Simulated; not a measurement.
Gas-phase electronic energies from the program, PBE0-D4/def2-TZVP geometries. CBS: MP2 limit from def2 TZ/QZ plus the TZ coupled-cluster correction, frozen cores. This one scheme is used for every species. Functionals use def2-TZVPP. B3LYP here is the variant with VWN-RPA as its local correlation; programs differ in this. Each species was taken in one conformer, which may not be the lowest.

Consider the formal exchange of groups at the Si–H bond: `[SiH3]N[SiH3]` + `N#CC1CC1` → `N#C[SiH2]N[SiH3]` + `C1CC1`.

CCSD(T)/CBS gives -0.51 eV.

Q: Another level gave -0.42 eV. Which?
A. CCSD(T)/def2-TZVPP
B. LDA (SPW92)/def2-TZVPP
C. B3LYP/def2-TZVPP
D. PBE0-D4/def2-TZVPP

A: D. PBE0-D4 -0.42, CCSD(T)/def2-TZVPP -0.50, B3LYP -0.46, LDA (SPW92) -0.31 eV.

Largest T1 diagnostic among the species: 0.012.

At CCSD(T), def2-SVP lies +0.11 eV from the extrapolated value and def2-TZVPP +0.01 eV. Leaving LDA and LC-ωPBE aside and taking each functional with its dispersion term where it has one, the values, not all of them listed here, spread over 0.09 eV, from ωB97M-V to PBE-D4. LDA lies +0.09 eV from PBE without D4.

CCSD(T)/CBS has its own doubt, a few kJ/mol and more with outer-core shells, so smaller differences from it don't rank the levels.

Wall-clock times of runs on species here (9 to 11 atoms): PBE-D4/def2-TZVPP single point (4 runs), 1.4 to 3.6 s each; PBE0-D4/def2-TZVP vibrational analysis (4 runs), 75 s to 2.8 min each. They ran on 2 to 4 threads of Arm Neoverse V1 or Arm Neoverse V2 (where recorded). Some hosts were shared, so the times are rough. The program was a development build.
